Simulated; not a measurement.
Results of a calculation; reference values are marked as such.
Lr, configuration [Rn] 5f14 7s1 7p2 (not the ground configuration).

Level of theory: Dirac Kohn-Sham, PBEsol, spin-unpolarised, spherical densities, point nucleus; open shells are shared between the two j in proportion to 2j + 1 (a radial shooting solver on a logarithmic mesh with Libxc functionals).

Energy parts (hartree):
part                        energy
total                  -37776.5281
kinetic                 50233.9670
electron-nucleus      -101242.7731
Hartree                 13818.7293
exchange-correlation     -586.4512

Orbitals (lengths in bohr, moments of r in powers of bohr; r(90%) holds 90 % of the orbital's charge):
orbital	occ.	eigenvalue (hartree)	<r^2>	<r^4>	<1/r>	r(90%)	small-component weight
1s1/2	2	-5652.205	0.0001857	1.035e-07	154.7	0.0214	1.68e-01
2s1/2	2	-1104.248	0.002684	0.00001318	40.20	0.0751	4.05e-02
2p1/2	2	-1067.627	0.001798	7.262e-06	39.96	0.0643	4.07e-02
2p3/2	4	-816.1596	0.002953	0.00001721	26.01	0.0801	3.25e-02
3s1/2	2	-288.3759	0.01752	0.0004700	14.33	0.183	1.41e-02
3p1/2	2	-271.9199	0.01556	0.0003906	14.19	0.175	1.41e-02
3p3/2	4	-212.2745	0.02157	0.0007293	10.47	0.204	1.16e-02
3d3/2	4	-187.7968	0.01595	0.0004477	10.38	0.181	1.15e-02
3d5/2	6	-176.6484	0.01751	0.0005296	9.733	0.189	1.10e-02
4s1/2	2	-78.16920	0.07957	0.009060	6.130	0.380	5.34e-03
4p1/2	2	-70.55746	0.07833	0.008984	6.000	0.380	5.23e-03
4p3/2	4	-54.14778	0.1036	0.01554	4.730	0.435	4.30e-03
4d3/2	4	-42.56418	0.1001	0.01529	4.560	0.436	4.08e-03
4d5/2	6	-39.71386	0.1076	0.01760	4.332	0.451	3.87e-03
4f5/2	6	-24.44534	0.09575	0.01576	4.102	0.440	3.52e-03
4f7/2	8	-23.63966	0.09917	0.01684	4.017	0.447	3.44e-03
5s1/2	2	-18.40596	0.3203	0.1431	2.795	0.754	1.90e-03
5p1/2	2	-15.22293	0.3397	0.1637	2.675	0.781	1.79e-03
5p3/2	4	-10.85411	0.4502	0.2883	2.183	0.899	1.42e-03
5d3/2	4	-6.30881	0.5362	0.4305	1.965	0.996	1.19e-03
5d5/2	6	-5.67180	0.5808	0.5069	1.870	1.04	1.11e-03
6s1/2	2	-2.75364	1.538	3.412	1.160	1.67	4.65e-04
6p1/2	2	-1.78815	1.900	5.403	1.032	1.87	3.75e-04
6p3/2	4	-1.10423	2.814	12.11	0.8180	2.29	2.51e-04
5f5/2	6	-0.63222	1.155	2.802	1.368	1.55	6.38e-04
5f7/2	8	-0.53461	1.246	3.367	1.323	1.61	6.03e-04
7s1/2	1	-0.27727	11.99	221.9	0.3874	4.77	5.60e-05
7p1/2	0.666667	-0.12887	20.14	653.0	0.2964	6.25	3.13e-05
7p3/2	1.33333	-0.08306	29.89	1430	0.2405	7.58	2.09e-05

The highest occupied level is 7p3/2 at -2.260 eV. Summed over all electrons, <r^2> = 112.5 bohr^2, which gives a Langevin (diamagnetic) susceptibility term of -89.1 x 10^-6 cm^3/mol. The density falls to 0.001 e/bohr^3 at r = 5.58 bohr.

Time and hardware: the run behind this took 0.21 s (wall time) on one thread (processor not recorded).
